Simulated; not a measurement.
Frontier orbitals of CH$_{5}$AlBN, SMILES `[NH2][Al]1[BH][CH2]1`.

The species carries charge 0 and has multiplicity 1. The structure was optimised at the PBE0-D4/def2-TZVP level. It is one conformer, not always the lowest. Basis def2-TZVPP.

Orbital energies of one run (eV). Highest occupied ones, from the top: -5.68, -6.19, -6.99, -8.79, -10.55, -11.59, -12.07, -12.64, -18.05, -22.07, -70.58, -70.81, -70.84, -110.56. Empty: -1.52, -1.05, 0.20, 0.62, 1.66, 2.21.

(1) Which functional gave them?
A. r2SCAN0
B. r2SCANh
C. LC-ωPBE
D. r2SCAN

## Answers

(1) D. HOMO energies: r2SCAN -5.68, LC-ωPBE -9.01, r2SCANh -6.05, r2SCAN0 -6.62 eV.

LC-ωPBE has ω = 0.4 bohr⁻¹.

Wall time of a run on this molecule: PBE0-D4/def2-TZVP vibrational analysis, 98 s. It ran on 2 threads of Arm Neoverse V2. Shared host; development build.
